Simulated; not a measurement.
Calculated with a radial shooting solver on a logarithmic mesh with Libxc functionals: scalar-relativistic Kohn-Sham, LDA (Slater exchange, VWN5 correlation), spin-polarised, spherical densities, finite nucleus; open shells are filled with parallel spins first (spin-orbit coupling, left out, can overturn this in heavy ions); Fermi nuclear charge, rms radius of each element as measured or else 0.836 A^(1/3) + 0.57 fm. Response by self-consistent Sternheimer equations with the Hartree and adiabatic LDA kernel, the relativistic mass of each level held fixed and spin-orbit coupling left out. For heavy and open-shell atoms this level of theory can miss by tens of per cent. Estimate the static dipole polarisabilities of Rn ([Rn]) and Rn+ ([Hg] 6p5) and the C6 coefficients of the three pairs.

Answer. alpha = 35.61 and 22.44 bohr^3; C6 = 440.1 (Rn-Rn), 315.7 (Rn-Rn+), 229.5 (Rn+-Rn+) hartree bohr^6.

Cost: two timed runs behind this took 2.1 s of wall time each, on one thread (processor not recorded).
